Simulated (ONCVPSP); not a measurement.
# Building the ONCV potential for Ra (Z = 88) (LDA (Perdew-Zunger), scalar-relativistic).

Input for ONCVPSP 4.0.1:

```
# ATOM AND REFERENCE CONFIGURATION
# atsym  z   nc   nv     iexc    psfile
  Ra 88.00   13    4        3      upf
#
#   n    l    f
    1    0    2.00
    2    0    2.00
    2    1    6.00
    3    0    2.00
    3    1    6.00
    3    2   10.00
    4    0    2.00
    4    1    6.00
    4    2   10.00
    4    3   14.00
    5    0    2.00
    5    1    6.00
    5    2   10.00
    6    0    2.00
    6    1    6.00
    7    0    1.50
    7    1    0.50
#
# PSEUDOPOTENTIAL AND OPTIMIZATION
# lmax
    3
#
#   l,   rc,      ep,       ncon, nbas, qcut
    0    2.60    0.00    4    7    3.90
    1    3.15    0.00    4    9    3.70
    2    3.40    0.08    5    9    2.60
    3    2.75    0.08    4    7    3.70
#
# LOCAL POTENTIAL
# lloc, lpopt,  rc(5),   dvloc0
    4    5    2.35    0.00
#
# VANDERBILT-KLEINMAN-BYLANDER PROJECTORs
# l, nproj, debl
    0    2    2.80
    1    2    3.10
    2    1    2.50
    3    2    2.50
#
# MODEL CORE CHARGE
# icmod, fcfact, rcfact
    3    4.75    1.55
#
# LOG DERIVATIVE ANALYSIS
# epsh1, epsh2, depsh
   -3.00    5.00    0.02
#
# OUTPUT GRID
# rlmax, drl
    6.00    0.01
#
# TEST CONFIGURATIONS
# ncnf
    4
# nvcnf
#   n    l    f
    4
    6    0    2.00
    6    1    6.00
    7    0    2.00
    7    1    0.00
#
    4
    6    0    2.00
    6    1    6.00
    7    0    1.00
    7    1    0.00
#
    4
    6    0    2.00
    6    1    6.00
    7    0    0.00
    7    1    0.00
#
    4
    6    0    2.00
    6    1    6.00
    7    0    1.50
    7    1    0.00
#
```

Command:

```bash
oncvpsp.x < Ra.dat > Ra.out
```

Resulting log (shortened: citation, most of the input echo, consistency checks and plot data are left out):

```
ONCVPSP  (Optimized Norm-Conservinng Vanderbilt PSeudopotential)
scalar-relativistic version 4.0.1

#   n    l    f        energy (Ha)
    1    0    2.00    -3.8280284E+03
    2    0    2.00    -7.0357069E+02
    2    1    6.00    -5.9277327E+02
    3    0    2.00    -1.7453014E+02
    3    1    6.00    -1.4342329E+02
    3    2   10.00    -1.1460598E+02
    4    0    2.00    -4.2807041E+01
    4    1    6.00    -3.2631851E+01
    4    2   10.00    -2.1784653E+01
    4    3   14.00    -1.0052037E+01
    5    0    2.00    -8.9403771E+00
    5    1    6.00    -5.8918977E+00
    5    2   10.00    -2.5714288E+00
    6    0    2.00    -1.3191902E+00
    6    1    6.00    -6.3913394E-01
    7    0    1.50    -1.4088738E-01
    7    1    0.50    -5.1157713E-02

Reference configufation results
  iterations    23
  all-electron total energy (Ha)   -2.49614969D+04

Begin loop to  construct optimized pseudo wave functions
and semi-local pseudopoentials for all angular momenta

Calculating optimized projector #   1

 for l=   0

    Fraction of norm inside rc  0.942855
    Optimizing pswf for qcut=   3.89 a_B^-1,  ecut=   7.58 Ha
    Residual kinetic energy error=  1.35D-04 Ha

    Energy error per electron        Cutoff
         Ha          eV             Ha
         0.01000     0.27211        4.38
         0.00100     0.02721        6.26
         0.00010     0.00272        8.03
         0.00001     0.00027       18.66

Calculating optimized projector #   2

 for l=   0

    Fraction of norm inside rc  0.067540
    Optimizing pswf for qcut=   3.89 a_B^-1,  ecut=   7.58 Ha
    Residual kinetic energy error=  1.24D-04 Ha

    Energy error per electron        Cutoff
         Ha          eV             Ha
         0.01000     0.27211        2.00
         0.00100     0.02721        5.94
         0.00010     0.00272        7.82
         0.00001     0.00027       19.76

Calculating optimized projector #   1

 for l=   1

    Fraction of norm inside rc  0.918043
    Optimizing pswf for qcut=   3.69 a_B^-1,  ecut=   6.82 Ha
    Residual kinetic energy error=  1.93D-06 Ha

    Energy error per electron        Cutoff
         Ha          eV             Ha
         0.01000     0.27211        2.67
         0.00100     0.02721        3.56
         0.00010     0.00272        4.34
         0.00001     0.00027        5.39

Calculating optimized projector #   2

 for l=   1

    Fraction of norm inside rc  0.038754
    Optimizing pswf for qcut=   3.69 a_B^-1,  ecut=   6.82 Ha
    Residual kinetic energy error=  2.51D-06 Ha

    Energy error per electron        Cutoff
         Ha          eV             Ha
         0.01000     0.27211        1.76
         0.00100     0.02721        2.77
         0.00010     0.00272        3.65
         0.00001     0.00027        4.51

WARNING wellstate: moderately localized bound state found for n= 6 l=  2
WARNING scattering state with energy  0.05000000
WARNING will be used for the first projector

   Wellstate for l =  2  n =  7
     eigenvalue =   0.0500
     asymptotic potential =   0.5500
     half-point radius = 20.8448

Calculating optimized projector #   1

 for l=   2

    Fraction of norm inside rc  0.114190
    Optimizing pswf for qcut=   2.59 a_B^-1,  ecut=   3.36 Ha
    Residual kinetic energy error=  2.23D-04 Ha

    Energy error per electron        Cutoff
         Ha          eV             Ha
         0.01000     0.27211        1.68
         0.00100     0.02721        2.71
         0.00010     0.00272        3.98
         0.00001     0.00027       10.63

   Wellstate for l =  3  n =  5
     eigenvalue =   0.0800
     asymptotic potential =   0.5800
     half-point radius = 12.6948

   Wellstate for l =  3  n =  8
     eigenvalue =   2.5800
     asymptotic potential =   3.0800
     half-point radius =  4.9313

Calculating optimized projector #   1

 for l=   3

    Fraction of norm inside rc  0.416225
    Optimizing pswf for qcut=   3.70 a_B^-1,  ecut=   6.84 Ha
    Residual kinetic energy error=  3.98D-02 Ha

    Energy error per electron        Cutoff
         Ha          eV             Ha
         0.01000     0.27211       13.44
         0.00100     0.02721       25.07
         0.00010     0.00272       30.49
         0.00001     0.00027       45.25

Calculating optimized projector #   2

 for l=   3

    Fraction of norm inside rc  0.215843
    Optimizing pswf for qcut=   3.70 a_B^-1,  ecut=   6.84 Ha
    Residual kinetic energy error=  6.96D-01 Ha

    Energy error per electron        Cutoff
         Ha          eV             Ha
         0.01000     0.27211       29.64
         0.00100     0.02721       35.19
         0.00010     0.00272       43.34
         0.00001     0.00027       59.23

Construct Vanderbilt / Kleinmman-Bylander projectors

B matrix Hermiticity error, ll=   0
   1   2    8.7188E-05

  Orthonormal projector coefficients  3.9249E+00  6.7312E-01

B matrix Hermiticity error, ll=   1
   1   2    2.2701E-05

  Orthonormal projector coefficients  1.9305E+00  2.9986E-01

B matrix Hermiticity error, ll=   3
   1   2    1.0713E-04

  Orthonormal projector coefficients -4.1984E+00 -2.2420E+00

Model core correction analysis
  based on d2Exc/dn_idn_j

d2excae - all-electron derivatives

   -2.051809D-02   -1.691217D-02   -1.871190D-03   -8.421752D-04
   -1.691166D-02   -1.855426D-02   -4.297712D-03   -1.289080D-03
   -1.870995D-03   -4.296729D-03   -2.189519D-02   -1.614778D-02
   -8.421063D-04   -1.288924D-03   -1.613213D-02   -2.436057D-02

d2excps - pseudofunction derivatives with no core correction

   -3.486574D-02   -2.447334D-02   -3.227221D-03   -1.355292D-03
   -2.447451D-02   -2.268005D-02   -4.955470D-03   -1.569341D-03
   -3.227522D-03   -4.954576D-03   -2.204005D-02   -1.619614D-02
   -1.355450D-03   -1.569258D-03   -1.618049D-02   -2.438027D-02

rms 2nd derivative error    4.626687E-03

rmatch, rhocmatch    1.4658    2.0775

Teter function model core charge with specified parameters

d2excps - pseudofunction derivatives with core correction

   -1.883215D-02   -1.501995D-02   -1.935649D-03   -7.849018D-04
   -1.502001D-02   -1.572910D-02   -4.254751D-03   -1.212834D-03
   -1.935515D-03   -4.253771D-03   -2.186397D-02   -1.614670D-02
   -7.848682D-04   -1.212673D-03   -1.613103D-02   -2.435556D-02

rms 2nd derivative error    1.061072E-03

Pseudoatom total energy  -24.896070

Diagnostic tests using Vanderbilt-Kleinman-Bylander pseudopotentials
  1 or more projectors used as specified by nproj input data

   l    rcore       rmatch      e in        delta e   norm test  slope test

   0   2.6030788   2.6821139  -1.3191902   0.0000005   1.0001013   1.0000979
   0   2.6030788   2.6821139  -0.1408874   0.0000010   1.0000240   1.0000204

   1   3.1522649   3.2479745  -0.6391339  -0.0000000   1.0000682   1.0000692
   1   3.1522649   3.2479745  -0.0511577   0.0000004   1.0000157   1.0000138

   2   3.4071908   3.5106405   0.0500000   0.0000002   1.0000004   1.0000004

   3   2.7635487   2.8474561   0.0800000   0.0000006   1.0000811   1.0000811
   3   2.7635487   2.8474561   2.5800000   0.0000020   1.0001176   1.0001176

 Testing for bound ghosts
   n   l    E NL Schr. Eq   E Basis Diag.   E Cutoff

   1   0       -1.319190       -1.319189     28.11
   2   0       -0.140886       -0.123640     28.11

   2   1       -0.639134       -0.639134     39.94
   3   1       -0.051157       -0.027067     39.94

   3   2       -0.070574       -0.068473     29.78

 Testing for highly-localized positive-energy ghosts
       l    <radius>/rc     E Basis Diag.   E Cutoff

       0        0.771610        3.311223     28.11  WARNING - GHOST(+)

Test configuration 0

   n   l     f        eae           eps        diff
   1   0  2.0000-3828.02835808
   2   0  2.0000 -703.57068696
   2   1  6.0000 -592.77327483
   3   0  2.0000 -174.53014019
   3   1  6.0000 -143.42329117
   3   2 10.0000 -114.60597799
   4   0  2.0000  -42.80704124
   4   1  6.0000  -32.63185141
   4   2 10.0000  -21.78465329
   4   3 14.0000  -10.05203702
   5   0  2.0000   -8.94037713
   5   1  6.0000   -5.89189767
   5   2 10.0000   -2.57142883
   6   0  2.0000   -1.31919019   -1.31918966    5.30D-07
   6   1  6.0000   -0.63913394   -0.63913398   -3.10D-08
   7   0  1.5000   -0.14088738   -0.14088636    1.02D-06
   7   1  0.5000   -0.05115771   -0.05115731    4.00D-07

    Total energies and differences
      AE_ref= -2.49614969D+04  AE_tst= -2.49614969D+04  dif=  0.00D+00
      PS_ref= -2.48960696D+01  PS_tst= -2.48960696D+01  dif=  2.49D-14
      PSP excitation error= -2.49D-14

Test configuration 1

   n   l     f        eae           eps        diff
   1   0  2.0000-3828.00160582
   2   0  2.0000 -703.54393300
   2   1  6.0000 -592.74653583
   3   0  2.0000 -174.50335451
   3   1  6.0000 -143.39650818
   3   2 10.0000 -114.57919440
   4   0  2.0000  -42.78026029
   4   1  6.0000  -32.60507498
   4   2 10.0000  -21.75788021
   4   3 14.0000  -10.02526438
   5   0  2.0000   -8.91368513
   5   1  6.0000   -5.86524381
   5   2 10.0000   -2.54485414
   6   0  2.0000   -1.29296806   -1.29294301    2.51D-05
   6   1  6.0000   -0.61379486   -0.61385205   -5.72D-05
   7   0  2.0000   -0.12586463   -0.12585052    1.41D-05

    Total energies and differences
      AE_ref= -2.49614969D+04  AE_tst= -2.49615409D+04  dif= -4.41D-02
      PS_ref= -2.48960696D+01  PS_tst= -2.49401595D+01  dif= -4.41D-02
      PSP excitation error= -7.38D-06

Test configuration 2

   n   l     f        eae           eps        diff
   1   0  2.0000-3828.21543532
   2   0  2.0000 -703.75762067
   2   1  6.0000 -592.96021052
   3   0  2.0000 -174.71700821
   3   1  6.0000 -143.61015713
   3   2 10.0000 -114.79284643
   4   0  2.0000  -42.99382599
   4   1  6.0000  -32.81862246
   4   2 10.0000  -21.97141240
   4   3 14.0000  -10.23878870
   5   0  2.0000   -9.12686862
   5   1  6.0000   -6.07828986
   5   2 10.0000   -2.75759930
   6   0  2.0000   -1.50412989   -1.50432073   -1.91D-04
   6   1  6.0000   -0.82225474   -0.82232001   -6.53D-05
   7   0  1.0000   -0.29252125   -0.29255130   -3.00D-05

    Total energies and differences
      AE_ref= -2.49614969D+04  AE_tst= -2.49613335D+04  dif=  1.63D-01
      PS_ref= -2.48960696D+01  PS_tst= -2.47326328D+01  dif=  1.63D-01
      PSP excitation error= -4.05D-05

Test configuration 3

   n   l     f        eae           eps        diff
   1   0  2.0000-3828.46437233
   2   0  2.0000 -704.00627738
   2   1  6.0000 -593.20884401
   3   0  2.0000 -174.96558893
   3   1  6.0000 -143.85872878
   3   2 10.0000 -115.04142473
   4   0  2.0000  -43.24222927
   4   1  6.0000  -33.06698999
   4   2 10.0000  -22.21975010
   4   3 14.0000  -10.48711084
   5   0  2.0000   -9.37452658
   5   1  6.0000   -6.32568434
   5   2 10.0000   -3.00442513
   6   0  2.0000   -1.74787888   -1.74863220   -7.53D-04
   6   1  6.0000   -1.06083507   -1.06107960   -2.45D-04

    Total energies and differences
      AE_ref= -2.49614969D+04  AE_tst= -2.49609529D+04  dif=  5.44D-01
      PS_ref= -2.48960696D+01  PS_tst= -2.43518633D+01  dif=  5.44D-01
      PSP excitation error= -2.36D-04

Test configuration 4

   n   l     f        eae           eps        diff
   1   0  2.0000-3828.10351719
   2   0  2.0000 -703.64579089
   2   1  6.0000 -592.84838822
   3   0  2.0000 -174.60520101
   3   1  6.0000 -143.49835279
   3   2 10.0000 -114.68104016
   4   0  2.0000  -42.88207364
   4   1  6.0000  -32.70688130
   4   2 10.0000  -21.85968064
   4   3 14.0000  -10.12706183
   5   0  2.0000   -9.01535104
   5   1  6.0000   -5.96685626
   5   2 10.0000   -2.64634929
   6   0  2.0000   -1.39385145   -1.39389996   -4.85D-05
   6   1  6.0000   -0.71359120   -0.71363905   -4.78D-05
   7   0  1.5000   -0.20669369   -0.20668864    5.06D-06

    Total energies and differences
      AE_ref= -2.49614969D+04  AE_tst= -2.49614581D+04  dif=  3.88D-02
      PS_ref= -2.48960696D+01  PS_tst= -2.48572736D+01  dif=  3.88D-02
      PSP excitation error= -1.51D-05
```

The run took about 6.5 s on one core of a shared server CPU.
